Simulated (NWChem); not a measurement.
# AlH4SO2Cl; SMILES of its parts S.[OH][Al]([OH])[Cl]

```xyz
9

Al     0.5961    -0.1449     0.0443
Cl    -0.8319    -1.7253    -0.2168
O      1.0622     0.2991     1.6439
H      1.8259    -0.1392     2.0406
O      1.7196     0.0992    -1.2361
H      1.6476    -0.4535    -2.0247
S     -0.9542     1.8301    -0.1526
H     -1.5414     1.6541     1.0498
H     -0.0636     2.7264     0.3232
```
Atoms are numbered in this order, from 1.

All runs: NWChem. Coordinates come from a B3LYP/6-31G* (spherical d) optimisation. B3LYP is NWChem's, with the RPA form of VWN correlation. Field at 589 nm.

What does the run give for B3LYP/def2-SVPD? Quantities: isotropic polarisability (bohr³); anisotropy (bohr³).


```
Property                          Result
--------------------------------  ------
isotropic polarisability (bohr³)    71.4
anisotropy (bohr³)                  12.5
```
